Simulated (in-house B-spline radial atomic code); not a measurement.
Orbital energies and mean radii along the 37-electron series, configuration [Kr] 4d1. The effective charge is n√(-2ε), a non-relativistic measure. Computed with a B-spline radial code for spherical atoms: Dirac-Hartree-Fock, average of the configuration, finite nuclei.

```json
{"ion": "Ir40+", "Z": "77", "energy of 4s1/2 (Eh)": "-83.298", "mean radius of 4s1/2 (bohr)": "0.3828", "energy of 3d5/2 (Eh)": "-141.83", "mean radius of 3d5/2 (bohr)": "0.17182", "energy of 4d5/2 (Eh)": "-67.434", "mean radius of 4d5/2 (bohr)": "0.39599", "effective charge of 4s1/2": "51.629"}
{"ion": "Pt41+", "Z": "78", "energy of 4s1/2 (Eh)": "-86.925", "mean radius of 4s1/2 (bohr)": "0.37544", "energy of 3d5/2 (Eh)": "-147.56", "mean radius of 3d5/2 (bohr)": "0.16899", "energy of 4d5/2 (Eh)": "-70.439", "mean radius of 4d5/2 (bohr)": "0.38835", "effective charge of 4s1/2": "52.741"}
{"ion": "Au42+", "Z": "79", "energy of 4s1/2 (Eh)": "-90.638", "mean radius of 4s1/2 (bohr)": "0.3683", "energy of 3d5/2 (Eh)": "-153.39", "mean radius of 3d5/2 (bohr)": "0.16626", "energy of 4d5/2 (Eh)": "-73.508", "mean radius of 4d5/2 (bohr)": "0.38101", "effective charge of 4s1/2": "53.855"}
{"ion": "Hg43+", "Z": "80", "energy of 4s1/2 (Eh)": "-94.438", "mean radius of 4s1/2 (bohr)": "0.36139", "energy of 3d5/2 (Eh)": "-159.33", "mean radius of 3d5/2 (bohr)": "0.16361", "energy of 4d5/2 (Eh)": "-76.64", "mean radius of 4d5/2 (bohr)": "0.37394", "effective charge of 4s1/2": "54.973"}
{"ion": "Tl44+", "Z": "81", "energy of 4s1/2 (Eh)": "-98.328", "mean radius of 4s1/2 (bohr)": "0.3547", "energy of 3d5/2 (Eh)": "-165.39", "mean radius of 3d5/2 (bohr)": "0.16105", "energy of 4d5/2 (Eh)": "-79.836", "mean radius of 4d5/2 (bohr)": "0.36712", "effective charge of 4s1/2": "56.094"}
{"ion": "Pb45+", "Z": "82", "energy of 4s1/2 (Eh)": "-102.31", "mean radius of 4s1/2 (bohr)": "0.3482", "energy of 3d5/2 (Eh)": "-171.55", "mean radius of 3d5/2 (bohr)": "0.15856", "energy of 4d5/2 (Eh)": "-83.096", "mean radius of 4d5/2 (bohr)": "0.36056", "effective charge of 4s1/2": "57.217"}
{"ion": "Bi46+", "Z": "83", "energy of 4s1/2 (Eh)": "-106.38", "mean radius of 4s1/2 (bohr)": "0.3419", "energy of 3d5/2 (Eh)": "-177.83", "mean radius of 3d5/2 (bohr)": "0.15615", "energy of 4d5/2 (Eh)": "-86.419", "mean radius of 4d5/2 (bohr)": "0.35422", "effective charge of 4s1/2": "58.344"}
{"ion": "Po47+", "Z": "84", "energy of 4s1/2 (Eh)": "-110.54", "mean radius of 4s1/2 (bohr)": "0.33578", "energy of 3d5/2 (Eh)": "-184.22", "mean radius of 3d5/2 (bohr)": "0.15381", "energy of 4d5/2 (Eh)": "-89.806", "mean radius of 4d5/2 (bohr)": "0.3481", "effective charge of 4s1/2": "59.474"}
{"ion": "At48+", "Z": "85", "energy of 4s1/2 (Eh)": "-114.79", "mean radius of 4s1/2 (bohr)": "0.32983", "energy of 3d5/2 (Eh)": "-190.71", "mean radius of 3d5/2 (bohr)": "0.15154", "energy of 4d5/2 (Eh)": "-93.257", "mean radius of 4d5/2 (bohr)": "0.34219", "effective charge of 4s1/2": "60.609"}
{"ion": "Rn49+", "Z": "86", "energy of 4s1/2 (Eh)": "-119.14", "mean radius of 4s1/2 (bohr)": "0.32406", "energy of 3d5/2 (Eh)": "-197.32", "mean radius of 3d5/2 (bohr)": "0.14933", "energy of 4d5/2 (Eh)": "-96.772", "mean radius of 4d5/2 (bohr)": "0.33648", "effective charge of 4s1/2": "61.746"}
{"ion": "Fr50+", "Z": "87", "energy of 4s1/2 (Eh)": "-123.59", "mean radius of 4s1/2 (bohr)": "0.31843", "energy of 3d5/2 (Eh)": "-204.04", "mean radius of 3d5/2 (bohr)": "0.14719", "energy of 4d5/2 (Eh)": "-100.35", "mean radius of 4d5/2 (bohr)": "0.33095", "effective charge of 4s1/2": "62.887"}
{"ion": "Ra51+", "Z": "88", "energy of 4s1/2 (Eh)": "-128.13", "mean radius of 4s1/2 (bohr)": "0.31296", "energy of 3d5/2 (Eh)": "-210.87", "mean radius of 3d5/2 (bohr)": "0.1451", "energy of 4d5/2 (Eh)": "-103.99", "mean radius of 4d5/2 (bohr)": "0.3256", "effective charge of 4s1/2": "64.033"}
{"ion": "Ac52+", "Z": "89", "energy of 4s1/2 (Eh)": "-132.78", "mean radius of 4s1/2 (bohr)": "0.30762", "energy of 3d5/2 (Eh)": "-217.81", "mean radius of 3d5/2 (bohr)": "0.14308", "energy of 4d5/2 (Eh)": "-107.7", "mean radius of 4d5/2 (bohr)": "0.32042", "effective charge of 4s1/2": "65.183"}
{"ion": "Th53+", "Z": "90", "energy of 4s1/2 (Eh)": "-137.52", "mean radius of 4s1/2 (bohr)": "0.30243", "energy of 3d5/2 (Eh)": "-224.86", "mean radius of 3d5/2 (bohr)": "0.1411", "energy of 4d5/2 (Eh)": "-111.47", "mean radius of 4d5/2 (bohr)": "0.3154", "effective charge of 4s1/2": "66.337"}
{"ion": "Pa54+", "Z": "91", "energy of 4s1/2 (Eh)": "-142.37", "mean radius of 4s1/2 (bohr)": "0.29737", "energy of 3d5/2 (Eh)": "-232.02", "mean radius of 3d5/2 (bohr)": "0.13918", "energy of 4d5/2 (Eh)": "-115.3", "mean radius of 4d5/2 (bohr)": "0.31054", "effective charge of 4s1/2": "67.496"}
{"ion": "U55+", "Z": "92", "energy of 4s1/2 (Eh)": "-147.31", "mean radius of 4s1/2 (bohr)": "0.29243", "energy of 3d5/2 (Eh)": "-239.29", "mean radius of 3d5/2 (bohr)": "0.13731", "energy of 4d5/2 (Eh)": "-119.2", "mean radius of 4d5/2 (bohr)": "0.30582", "effective charge of 4s1/2": "68.659"}
{"ion": "Np56+", "Z": "93", "energy of 4s1/2 (Eh)": "-152.37", "mean radius of 4s1/2 (bohr)": "0.28761", "energy of 3d5/2 (Eh)": "-246.67", "mean radius of 3d5/2 (bohr)": "0.13549", "energy of 4d5/2 (Eh)": "-123.17", "mean radius of 4d5/2 (bohr)": "0.30124", "effective charge of 4s1/2": "69.828"}
{"ion": "Pu57+", "Z": "94", "energy of 4s1/2 (Eh)": "-157.53", "mean radius of 4s1/2 (bohr)": "0.28291", "energy of 3d5/2 (Eh)": "-254.16", "mean radius of 3d5/2 (bohr)": "0.13371", "energy of 4d5/2 (Eh)": "-127.19", "mean radius of 4d5/2 (bohr)": "0.29679", "effective charge of 4s1/2": "71"}
```

Task: How does the screening of 4s1/2 change?

Result: Z less the effective charge goes from 25.37 at Z = 77 to 23.00 at Z = 94; as the effective charge is taken from the energy by the non-relativistic formula, relativistic binding enters this too.

Time and hardware: 18 timed runs behind this needed 0.58 to 1.1 s of wall time each (median 0.72 s), on one thread (processor not recorded).
